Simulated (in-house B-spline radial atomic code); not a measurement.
The outermost shell (largest non-relativistic mean radius) with and without relativity; Dirac values are averaged over j. Computed with an all-electron radial atomic-structure program (B-spline basis): non-relativistic Hartree-Fock and Dirac-Hartree-Fock, averages of the configuration (point nuclei without relativity, finite nuclei with it).

For ions that NIST doesn't list, the configuration is carried over from the isoelectronic series.

```csv
ion,configuration,outermost shell,radius non-relativistic (bohr),radius Dirac (bohr),radius change (%),level non-relativistic (eV),level Dirac (eV)
F5+,[He] 2s2,2s,0.80846,0.80744,-0.12658,-154.165,-154.34
Cl5+,[Ne] 3s2,3s,1.3276,1.3232,-0.32636,-94.867,-95.165
Br5+,[Ar] 3d10 4s2,4s,1.5135,1.491,-1.4848,-84.269,-85.551
I5+,[Kr] 4d10 5s2,5s,1.8362,1.7746,-3.3536,-69.993,-72.515
At5+,[Xe] 4f14 5d10 6s2,6s,1.9962,1.8039,-9.633,-64.751,-72.272
Ts5+,[Rn] 5f14 6d10 7s2,7s,2.2381,1.7676,-21.022,-57.989,-76.443
```

Time and hardware: 12 timed runs behind this took 0.02 to 1.9 s of wall time each (median 0.22 s), on one thread (processor not recorded).
